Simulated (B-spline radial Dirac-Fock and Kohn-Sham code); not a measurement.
# How the binding energies of Pu⁷⁰⁺ add up

System: Pu⁷⁰⁺ in the configuration [Ar] 3d6; nuclear rms radius 5.8948 fm (A = 244).

The run's input, task.json:

```json
{"items": [{
  "Z": 94,
  "q": 70,
  "cfg": [[1, 0, 2], [2, 0, 2], [2, 1, 6], [3, 0, 2], [3, 1, 6], [3, 2, 6]],
  "A": 244,
  "rrms": 5.8948,
  "do": ["binding"]
}]}
```

Launch: `python xray_run.py task.json out`

Calculated with a radial B-spline solver, using relaxed Dirac-Fock hole states (ΔSCF) with Breit and QED corrections and a finite nucleus. Correlation energy is missing from these numbers. Energies are counted from the vacuum level.

All terms are in eV, carry their sign (relaxation lowers the binding energy) and add up to the binding energy; ⟨r⟩ is the mean radius of the orbital in the initial state.

| subshell | −ε (Koopmans) | relaxation | Gaunt | retardation | QED | binding energy | ⟨r⟩ (bohr) |
| --- | --- | --- | --- | --- | --- | --- | --- |
| K (1s) | 127969.3 | -52.12 | -571.00 | 54.83 | -277.21 | 127123.8 | 0.013 |
| L1 (2s) | 28425.0 | -16.07 | -71.31 | 5.50 | -47.17 | 28295.9 | 0.054 |
| L2 (2p1/2) | 27621.9 | -20.53 | -117.48 | 10.28 | -4.50 | 27489.7 | 0.044 |
| L3 (2p3/2) | 23313.5 | -15.76 | -73.24 | 17.30 | -6.58 | 23235.2 | 0.054 |
| M1 (3s) | 10669.6 | -2.36 | -17.07 | 1.59 | -12.05 | 10639.7 | 0.138 |
| M2 (3p1/2) | 10326.2 | -3.01 | -27.38 | 2.36 | -1.68 | 10296.5 | 0.129 |
| M3 (3p3/2) | 9233.8 | -2.15 | -17.25 | 4.42 | -2.12 | 9216.7 | 0.145 |
| M4,5 (3d) | 8639.6 | -2.98 | -10.48 | 1.69 | 0.20 | 8628.0 | 0.129 |

For the deepest level, K (1s), the Breit terms make up -0.406 % of the binding energy, QED -0.218 % and orbital relaxation -0.041 %.

Spin-orbit splittings: 2p 4254.5 eV, 3p 1079.8 eV.

Going to the tabulated ground configuration of the next ion removes an electron from M4,5 (3d), computed at 8628.0 eV. NIST lists 8540 ± 60 eV as the ionisation energy of this species (theoretical), -88.02 eV from the computed value. Where a p, d or f shell is open in either ion the computed value averages over both j values and all terms, while the table refers to the lowest levels; that difference holds spin-orbit splitting (largest in heavy or highly charged ions), term energies where several electrons share open shells, and correlation, and it can reach 10 % or more.
